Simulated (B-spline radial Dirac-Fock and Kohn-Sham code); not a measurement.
## Photoionisation of thorium ions at Cu Kα (8047.8 eV)

The computed values come from a B-spline atomic structure program: independent-particle photoionisation in a Dirac-Hartree-Slater potential with a Latter tail, all multipoles, thresholds from Dirac-Fock ΔSCF. Cross sections in kb; a dash marks an empty subshell or a threshold above the photon energy.

```tsv
ion	configuration	total	3d5/2	4f5/2	6s	6d5/2	7s
Th	[Rn] 6d2 7s2	109.8	24.7	0.808	0.127	0.0163	0.0169
Th²⁺	[Rn] 5f1 6d1	109.7	24.7	0.808	0.123	0.00942	–
Th⁴⁺	[Xe] 4f14 5d10 6s2 6p6	109.8	24.7	0.808	0.131	–	–
```
